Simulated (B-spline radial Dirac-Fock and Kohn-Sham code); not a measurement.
# Mt⁹⁸⁺: eigenvalues, ΔSCF and the reference

System: Mt⁹⁸⁺, configuration [Ne] 3s1 (predicted ground configuration).

The density-functional columns are spherical, spin-unpolarised Dirac-Kohn-Sham results without Breit or QED terms: −ε is minus the orbital energy of the initial state and ΔSCF the difference of two total energies. The reference in the last column comes from Dirac-Fock ΔSCF + Breit + QED. All numbers are from a radial finite-basis atomic code, in eV; a selection of levels is shown. The Kohn-Sham columns are given as differences from the reference. For the 1s level of heavy atoms much of the gap between ΔSCF and the reference is the Breit and QED part, -1328.0 eV here; for other levels the error of the functional can be larger.

```
level  LDA −ε − DF  LDA ΔSCF − DF  Dirac-Fock
   L2        -53.3         +309.7     45813.5
   L3       -165.6          +94.9     36373.8
   M1        -50.4          +52.1     18899.7
```

For the outermost level NIST gives 18900 ± 500 eV (theoretical); the differences from it are LDA −ε -50.74, LDA ΔSCF +51.81, Dirac-Fock -0.31 eV.

Values without a named source are computed, but for edge energies of neutral atoms, which are taken from tables.
